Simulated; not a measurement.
Reactions of C10H22O (`CCCCCCCCCCO`).

Program: an electronic-structure code. Geometries: PBE0-D4/def2-TZVP. ΔE: electronic, gas phase. CCSD(T)/CBS adds triple-zeta CCSD(T) − MP2 to the extrapolated MP2 energy (def2 sets, frozen cores). This one scheme is used for every species, atoms too. DFT in def2-TZVPP. B3LYP here is the variant with VWN-RPA as its local correlation; programs differ in this. No spin–orbit coupling; open shells (•) take unrestricted orbitals. Spin–orbit coupling would lower the free atoms: a little for C, O. Elements past krypton have def2 core potentials. Bonds to Br, Sb are less sure, by a few kJ/mol each and by 10 to 20 or more in all where they break to atoms, as the def2 sets lack core-valence functions. Scalar relativity is left out up to krypton. Each species was taken in one conformer, which may not be the lowest.

```tsv
reaction	PBE-D4 (kJ/mol)	PBE0-D4 (kJ/mol)	MP2/CBS(def2) (kJ/mol)	B3LYP-D4 (kJ/mol)	CCSD(T)/CBS(def2) (kJ/mol)
`CCCCCCCCCCO` + `[NH2][SbH2]` → `CC[NH][SbH2]` + `CCCCCCCCO`	27	31	33	27	32
`CCCCCCCCCCO` + H₂O → `CCCCCCCO` + `CCCO`	37	40	55	35	48
`CCCCCCCCCCO` + H₂ → `CCCCCCC` + `CCCO`	-65	-67	-57	-69	-63
`CCCCCCCCCCO` + H₂ → `CCO` + `CCCCCCCC`	-64	-67	-57	-69	-62
`CCCCCCCCCCO` + `B[SiH2]C` → `B[SiH](C)CO` + `CCCCCCCCC`	-11	-7	-5	-9	-4
`CCCCCCCCCCO` + `CBr` → `CCCCCCCBr` + `CCCCO`	-15	-14	-16	-14	-15
`CCCCCCCCCCO` + H–F → `OCCCF` + `CCCCCCC`	27	30	51	21	40
`CCCCCCCCCCO` + H₂S → `CCCCCCCCCCS` + H₂O	-36	-36	-49	-32	-41
`CCCCCCCCCCO` + H₂ → `CCCCCCCCO` + `CC`	-55	-57	-47	-59	-52
`CCCCCCCCCCO` → 10 C• + 22 H• + O•	13479	13331	13373	13236	13239
```

Largest T1 diagnostic: 0.013, for `[NH2][SbH2]`.

Wall times of runs on species here (2 to 33 atoms): PBE0-D4/def2-TZVPP single point (22 runs), 0.05 to 13 s each on 2 to 11 threads, plus one NVIDIA H100 GPU for 8 of the runs; CCSD(T)/def2-TZVPP single point (22 runs), 0.1 s to 16 min each on 2 to 11 threads, plus one NVIDIA H100 GPU for 8 of the runs. They ran on various AMD EPYC, Arm Neoverse and Intel Xeon processors (where recorded). Some hosts and some GPUs were shared, so the times are rough. The program was a development build.
